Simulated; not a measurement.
Values are calculated unless marked as measured or tabulated.
The dubnium ion Db10+, 95 electrons, occupied as [Rn] 5f9 (the NIST ground configuration). Code: a radial shooting solver on a logarithmic mesh with Libxc functionals. Model: scalar-relativistic Kohn-Sham, r2SCAN, spin-polarised, spherical densities, finite nucleus; open shells are filled with parallel spins first (spin-orbit coupling, left out, can overturn this in heavy ions); meta-GGA in the generalised Kohn-Sham scheme; Fermi nuclear charge, rms radius 5.96 fm (estimated from 0.836 A^(1/3) + 0.57 fm).

Radial electron density D(r) = 4 pi r^2 rho(r):

r (bohr)   D(r) (e/bohr)   spin D(r)
0.0004774          19.43  -0.0000257
0.0005514          23.16  -0.0000305
0.0006368          27.51  -0.0000361
0.0007295          32.26  -0.0000421
0.0008425          38.03  -0.0000493
0.000973           44.64  -0.0000575
0.001124           52.13  -0.0000667
0.001298           60.55  -0.0000768
0.001487           69.34  -0.0000873
0.001717           79.50  -0.0000992
0.001983           90.41   -0.000112
0.00229            101.9   -0.000125
0.002645           113.6   -0.000139
0.003055           125.2   -0.000154
0.0035             135.5   -0.000168
0.004042           145.1   -0.000185
0.004668           152.8   -0.000206
0.00539            158.0   -0.000234
0.006225           160.0   -0.000274
0.007132           158.9   -0.000331
0.008237           154.9   -0.000421
0.009513           148.8   -0.000556
0.01099            142.3   -0.000751
0.01269            137.7    -0.00102
0.01454            137.2    -0.00135
0.01679            142.7    -0.00178
0.01939            155.2    -0.00226
0.02239            173.4    -0.00273
0.02586            193.3    -0.00307
0.02963            208.6    -0.00307
0.03421            215.5    -0.00224
0.03951            210.2    0.000582
0.04563            195.0     0.00805
0.0527             178.2      0.0259
0.06086            170.3      0.0655
0.06973            176.8       0.140
0.08053            194.8       0.287
0.093              210.6       0.535
0.1074             209.1       0.910
0.124              186.3        1.40
0.1421             157.7        1.91
0.1641             139.9        2.36
0.1895             144.6        2.50
0.2189             158.9        2.15
0.2528             159.2        1.34
0.2896             136.6       0.447
0.3345             100.1     -0.0500
0.3863             71.64       0.482
0.4461             61.03        2.25
0.5152             60.62        4.79
0.5903             58.17        6.93
0.6817             49.31        7.98
0.7873             37.90        7.48
0.9093             28.27        5.84
1.05               20.95        3.80
1.213              14.61        2.02
1.389              9.125       0.893
1.605              4.530       0.277
1.853              1.739      0.0546
2.14              0.4945     0.00339
2.472            0.09990    -0.00144
2.832            0.01546   -0.000509
3.27            0.001399  -0.0000726

D(r) has 5 maxima, at r = 0.00633, 0.0345, 0.0992, 0.237, 0.515 bohr, and minima at 0.0137, 0.0614, 0.171, 0.476 bohr, inside which lie 1.79, 10.65, 30.26, 63.65 electrons.

Timing: the run behind this took 0.32 s of wall time on one thread (processor not recorded).
